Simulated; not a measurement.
**Ligand exchange: Sn(CH3)Br + Cd(CH3)(NH2) → Sn(CH3)(NH2) + Cd(CH3)Br**

Species: Sn(CH3)Br, singlet; Cd(CH3)(NH2), singlet; Sn(CH3)(NH2), singlet; Cd(CH3)Br, singlet. The partners trade Br for NH2: Sn–Br and Cd–NH2 bonds give way to Sn–NH2 and Cd–Br.

Shapes, held fixed at every level: PBE0-D4/def2-TZVP. Flexible molecules stand in one conformer, not always the lowest. Programs: an electronic-structure code. Electronic energies: no zero-point or thermal term.

| level | kind | ΔE (kJ/mol) | less CCSD(T)/def2-TZVPP | core time (sum over the molecules) |
| --- | --- | --- | --- | --- |
| SPW92/def2-TZVPP | LDA | -52.5 | +7.0 | 6.8 s |
| PBE-D4/def2-TZVPP | GGA | -50.9 | +8.6 | 13 s |
| r2SCAN-D4/def2-TZVPP | meta-GGA | -58.1 | +1.4 | 22 s |
| BHLYP-D4/def2-TZVPP | global hybrid | -63.3 | -3.8 | 15 s |
| r2SCAN0-D4/def2-TZVPP | global hybrid | -62.0 | -2.5 | 22 s |
| CCSD(T)/def2-SVP | coupled cluster or CI | -65.7 | -6.2 | 30 s |
| CCSD(T)/def2-TZVPP | coupled cluster or CI | -59.5 | 0.0 | 6.4 min |

The highest level, CCSD(T)/def2-TZVPP, gives ΔE = -59.5 kJ/mol; the levels span -65.7 to -50.9. The column of differences is taken from that level and isn't an error. No measured value is set beside it here. For atoms past krypton def2 sets carry core potentials with scalar relativity. Relativity is left out for Br. Outer-core shells of Br, Cd, Sn are correlated, in sets that cover them unevenly. Core time is wall time times threads, on shared x86 and Arm servers, and rough.

Timing: 31 timed runs behind this (inputs of 6 to 8 atoms) took 0.55 to 75 s of wall time each (median 2.1 s), on 2 to 4 threads (processor not recorded). Among them: PBE-D4/def2-TZVPP single point (4 runs), 1.1 to 1.9 s each on 2 to 4 threads; PBE0-D4/def2-TZVP vibrational analysis (3 runs), 34 to 75 s each on 2 threads. This isn't a like-for-like benchmark. The program was a development build.
